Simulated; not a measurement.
A geometry relaxed with B3LYP-D3(BJ)/def2-TZVP run with an electronic-structure code, charge 0, multiplicity 1:

```xyz
8

B      1.9027    -0.0867    -0.4470
B      0.3459    -0.0112    -0.2214
C     -1.0309    -0.0102     0.1280
O     -2.0757     0.4557    -0.6029
H      2.4208     0.3261    -1.4398
H      2.6108    -0.5678     0.3868
H     -1.2728    -0.4369     1.1030
H     -2.9008     0.3311    -0.1229
```

Q: Write the SMILES and the bond lengths and angles.

A: `B/B=C/O`
Bonds (Å): B1–B2 1.575, B1–H5 1.194, B1–H6 1.195, B2–C3 1.420, C3–O4 1.358, C3–H7 1.091, O4–H8 0.963. Angles (°): B2–B1–H5 122.1, B2–B1–H6 120.3, H5–B1–H6 117.5, B1–B2–C3 173.4, B2–C3–O4 127.9, B2–C3–H7 115.7, O4–C3–H7 116.4, C3–O4–H8 110.3.
